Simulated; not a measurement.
The numbers below are computed, except where a source is named.
Eu2+, 61 electrons, occupied as [Xe] 4f7.

Code: a radial shooting solver on a logarithmic mesh with Libxc functionals. Model: Dirac Kohn-Sham, SOGGA, spin-unpolarised, spherical densities, point nucleus; open shells fill j = l - 1/2 first.

Energy parts (Ry):
total: -21694.7175
kinetic: 23591.7578
electron-nucleus: -53192.6070
Hartree: 8383.4474
exchange-correlation: -477.3158

Orbitals (lengths in bohr, moments of r in powers of bohr; r(max) is where P^2 peaks):
orbital  occ.  eigenvalue (Ry)      <r^4>      <r>      <r^2>   r(max)  small-component weight
1s1/2       2        -3551.036  1.226e-06  0.02232  0.0006795  0.01420                5.49e-02
2s1/2       2        -583.6404  0.0001956  0.09461    0.01063  0.08074                1.21e-02
2p1/2       2        -553.7809  0.0001213  0.07908   0.007727  0.06108                1.22e-02
2p3/2       4        -506.1792  0.0001578  0.08581   0.008965  0.06681                1.13e-02
3s1/2       2        -129.1435   0.007656   0.2493    0.07112   0.2292                3.81e-03
3p1/2       2        -116.2480   0.006985   0.2389    0.06636   0.2163                3.75e-03
3p3/2       4        -106.5460   0.008509   0.2518    0.07351   0.2284                3.51e-03
3d3/2       4        -84.22183   0.006208   0.2236    0.05889   0.1818                3.40e-03
3d5/2       6        -82.11014   0.006600   0.2276    0.06089   0.1852                3.33e-03
4s1/2       2        -26.39031     0.1911   0.5663     0.3622   0.5278                1.21e-03
4p1/2       2        -21.41167     0.2190   0.5794     0.3822   0.5329                1.13e-03
4p3/2       4        -19.26886     0.2669   0.6089     0.4219   0.5589                1.05e-03
4d3/2       4        -11.07406     0.3911   0.6487     0.4889   0.5688                8.81e-04
4d5/2       6        -10.68993     0.4173   0.6593     0.5048   0.5773                8.58e-04
5s1/2       2         -4.26437      6.824    1.380      2.144    1.235                2.50e-04
5p1/2       2         -2.92800      11.57    1.553      2.735    1.351                1.97e-04
5p3/2       4         -2.64547      14.65    1.646      3.076    1.430                1.76e-04
4f5/2       6         -1.19222      4.661   0.9504      1.222   0.5907                4.71e-04
4f7/2       1         -1.14686      5.121   0.9673      1.272   0.5960                4.61e-04
6s1/2       0         -1.00853      278.0    3.523      13.86    3.192                4.28e-05
5d3/2       0         -1.00169      91.32    2.487      7.231    1.972                7.53e-05
5d5/2       0         -0.97990      98.28    2.536      7.511    2.011                7.24e-05
6p1/2       0         -0.73818      563.2    4.187      19.63    3.764                3.14e-05
6p3/2       0         -0.70072      669.5    4.376      21.44    3.944                2.94e-05

The highest occupied level is 4f7/2 at -15.604 eV. The density falls to 0.001 e/bohr^3 at r = 3.49 bohr. For comparison, the ionisation energy in NIST's Atomic Spectra Database is 24.84 eV (semi-empirical). In exact Kohn-Sham theory the highest level is minus the ionisation energy, but local and semilocal functionals leave it too shallow, through self-interaction and a potential that decays too fast; potentials with the right tail come closer.

Run on one thread of a shared host, so times are rough (Arm Neoverse N1): 0.26 s of CPU time, 0.26 s wall, 14 iterations on 2587 mesh points.

Beside tabulated values, note that spin-unpolarised runs miss the spin-polarisation part of the exchange energy of open shells.
